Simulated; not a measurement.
Input (RI-MP2/aug-cc-pVTZ):
A basis named .json is the Basis Set Exchange file of that set.

Input:
```yaml
crystal:
  periodic: [false, false, false]
  atoms:
    - {symbol: O, position_ang: [0.01915060, -0.02033157, -1.25607661]}
    - {symbol: N, position_ang: [-0.00000000, 0.00000000, -0.00000000]}
    - {symbol: O, position_ang: [1.04214260, 0.28880183, 0.63956302]}
    - {symbol: O, position_ang: [-1.06129321, -0.26847027, 0.61651359]}
basis:
  gaussian:
    orbitals: aug-cc-pVTZ
    fitting: {mean_field: def2-universal-jkfit, correlation: aug-cc-pVTZ-RIFIT.json}
total_charge: -1
magnetization: {spin_polarized: false}
correlation: {method: mp2, electrons: outside_noble_gas}
```

Output:

```
Functional definition: HF
integrals: 0.11 GiB planned
308 factors; integrals over basis functions are off by at most 6.7e-1 eV
424 factors; integrals over basis functions are off by at most 4.5e-1 eV
mean field: 0.37 GiB planned
mean field evaluation 1: about -7585.7651 eV, gradient 6.4e1 eV
mean field evaluation 2: about -7588.5155 eV, gradient 5.6e1 eV
mean field evaluation 4: about -7592.9474 eV, gradient 1.5e0 eV
mean field evaluation 8: about -7592.9547 eV, gradient 3.0e-6 eV
mean field -7592.95468604 eV, -279.0359380226 hartree, gradient 3.0e-6 eV, S^2 0.000000; 0 other end points of the search recorded, 0 dependent functions left out
4 core orbitals not correlated
reference -7592.95468604 eV, -279.0359380226 hartree; 12, 12 occupied and 168, 168 virtual orbitals, 424 factors
second order -25.91754881 eV of doubles, -0.00000000 eV of singles
Total energy: -7618.87223486 eV, -279.9883903739 hartree
```

It need not be the lowest isomer of its formula. Whether it binds its extra electron was not tested at this geometry.
